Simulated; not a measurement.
## A basis-limit estimate, worked out

An elementary step of C₅H₁₂BN, closed shell (C₃H₉B ([CH3][B]([CH3])[CH3]) + C₂H₃N (CC#N) → C₅H₁₂BN ([CH3][B]([CH3])[N][C]([CH3])[CH3]); bonds formed: B1–N5, C2–C6; bonds broken: B1–C2). “Start” is the structure reached by relaxing down from the saddle towards the reactants; PBE0-D4/def2-TZVP structures. The saddle:

| atom | x (Å) | y (Å) | z (Å) |
| --- | --- | --- | --- |
| B1 | -0.2790 | 0.5063 | 0.5340 |
| C2 | -0.4298 | -1.1058 | -0.3151 |
| C3 | -1.5928 | 1.3103 | 0.1246 |
| C4 | -0.0071 | 0.1406 | 2.0611 |
| N5 | 1.0223 | 1.2170 | -0.1015 |
| C6 | 1.0328 | 0.1926 | -0.7286 |
| C7 | 1.7677 | -0.5394 | -1.7734 |
| H8 | 0.2679 | -1.9128 | -0.0916 |
| H9 | -1.3154 | -1.2765 | 0.3006 |
| H10 | -0.7562 | -1.1567 | -1.3538 |
| H11 | -1.7125 | 1.4236 | -0.9576 |
| H12 | -1.5555 | 2.3183 | 0.5498 |
| H13 | -2.4992 | 0.8286 | 0.5067 |
| H14 | 0.8804 | -0.4838 | 2.2060 |
| H15 | 0.1497 | 1.0581 | 2.6372 |
| H16 | -0.8560 | -0.3857 | 2.5105 |
| H17 | 1.1346 | -0.7270 | -2.6411 |
| H18 | 2.1368 | -1.4946 | -1.3998 |
| H19 | 2.6114 | 0.0868 | -2.0679 |

Program: an electronic-structure code. Basis: def2-TZVPP and def2-QZVPP. Cores are frozen in the correlated methods.

Energies in eV:

| quantity | saddle | start |
| --- | --- | --- |
| Hartree–Fock, triple zeta (X = 3) | -7496.54902 | -7498.83814 |
| Hartree–Fock, quadruple zeta (X = 4) | -7496.89832 | -7499.17875 |
| MP2 correlation, X = 3 | -32.58712 | -31.51836 |
| MP2 correlation, X = 4 | -34.57815 | -33.50643 |
| CCSD(T) correlation, X = 3 | -35.61601 | -34.66924 |

Question: Work out the barrier at the basis limit: extrapolate Hartree–Fock as E(X) = E∞ + A exp(−7.88 √X) and the MP2 correlation as E(X) = E∞ + B X^−2.97 (the exponents that Neese and Valeev fitted for def2-TZVPP and QZVPP), then add CCSD(T) − MP2 in triple zeta.

Answer: Each step is linear, so take the differences first (saddle − start): Hartree–Fock 2.28912 (X = 3) and 2.28043 (X = 4); MP2 correlation -1.06876 and -1.07172; CCSD(T) correlation -0.94677.
Two points give E∞ = E(4) + w [E(4) − E(3)], with w = 1/(exp(7.88 (2 − √3)) − 1) = 0.1377 for Hartree–Fock and w = 1/((4/3)^2.97 − 1) = 0.7407 for the correlation.
Hartree–Fock: 2.28043 + 0.1377 × (-0.00869) = 2.2792 eV.
MP2 correlation: -1.07172 + 0.7407 × (-0.00296) = -1.0739 eV.
CCSD(T) − MP2: -0.94677 − (-1.06876) = 0.1220 eV.
Sum: 2.2792 + (-1.0739) + 0.1220 = 1.3273 eV, or 30.61 kcal/mol. Plain CCSD(T) in triple zeta gives 1.3424 eV, so the larger basis shifts the result by -0.0151 eV.

The T1 diagnostic stays at or below 0.013.

Labels in which every atom is bracketed show which atoms are joined, not bond orders.

For scale, one of the runs: CCSD(T)/def2-TZVPP, 385 basis functions, launched by `dft run in.yaml --threads 4 --pin off --events-out ev --progress --plain --max-ram 46080MiB --backend cuda --devices 0, --max-vram 37GiB`. Hardware: 4 CPU threads of an AMD EPYC 7R13 and a share of one NVIDIA H100, shared host. Wall time 21 s; peak host memory 1.6 GiB.
